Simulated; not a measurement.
Species: Dy IV. Configuration: [Xe] 4f9.

Calculated with a radial shooting solver on a logarithmic mesh with Libxc functionals: non-relativistic Kohn-Sham, LDA (Slater exchange, VWN5 correlation), spin-polarised, spherical densities, point nucleus; open shells are filled with parallel spins first (spin-orbit coupling, left out, can overturn this in heavy ions); relativity is left out, which matters for an element this heavy.

Energy parts (eV):
part                      energy
total                 -316640.58
kinetic                316511.27
electron-nucleus      -750605.13
Hartree                124109.10
exchange-correlation    -6655.81

Orbitals (lengths in bohr, moments of r in powers of bohr; <r^-3> diverges for s and p1/2):
orbital  occ.  eigenvalue (eV)      <r>      <r^2>  <r^-3>
1s down     1        -50189.40  0.02299  0.0007065       -
1s up       1        -50189.40  0.02299  0.0007065       -
2s up       1        -8069.902  0.09771    0.01120       -
2s down     1        -8069.762  0.09771    0.01119       -
2p up       3        -7694.670  0.08279   0.008311    9863
2p down     3        -7694.585  0.08279   0.008311    9863
3s up       1        -1812.017   0.2515    0.07207       -
3s down     1        -1809.384   0.2513    0.07198       -
3p up       3        -1642.961   0.2412    0.06725    2028
3p down     3        -1640.549   0.2410    0.06715    2032
3d up       5        -1326.778   0.2134    0.05339   349.6
3d down     5        -1324.998   0.2132    0.05328   350.2
4s up       1        -376.9419   0.5658     0.3611       -
4s down     1        -372.4213   0.5662     0.3616       -
4p up       3        -309.9856   0.5779     0.3796   452.0
4p down     3        -305.5047   0.5784     0.3804   450.7
4d up       5        -189.8205   0.6084     0.4292   65.95
4d down     5        -185.4266   0.6097     0.4312   65.64
5s up       1         -71.6668    1.357      2.068       -
5s down     1         -69.9193    1.372      2.114       -
5p up       3         -53.0554    1.508      2.566   64.21
5p down     3         -51.6633    1.529      2.639   61.46
4f up       7         -41.1165   0.7651     0.7464   10.42
4f down     2         -37.1570   0.7859     0.7973   10.13
5d up       0         -26.0426    2.053      4.835   5.234
5d down     0         -25.3949    2.095      5.035   4.885
6s up       0         -21.8059    3.140      10.98       -
6s down     0         -21.5601    3.168      11.18       -

The highest occupied level is 4f down at -37.157 eV. Summed over all electrons, <r^2> = 35.08 bohr^2, which gives a Langevin (diamagnetic) susceptibility term of -27.8 x 10^-6 cm^3/mol. The electron density at the nucleus is 2.045e+05 e/bohr^3. The spin density at the nucleus is -0.087 e/bohr^3 (1s 0.001, 2s -0.468, 3s -3.536, 4s 1.118, 5s 2.798). Spin moment in Bohr magnetons: 5. The density falls to 0.001 e/bohr^3 at r = 3.22 bohr. For comparison, the ionisation energy in NIST's Atomic Spectra Database is 41.2 eV (semi-empirical). In exact Kohn-Sham theory the highest level is minus the ionisation energy, but local and semilocal functionals leave it too shallow, through self-interaction and a potential that decays too fast; potentials with the right tail come closer.

Time and hardware: the run behind this took 0.3 s (wall time) on one thread (processor not recorded).
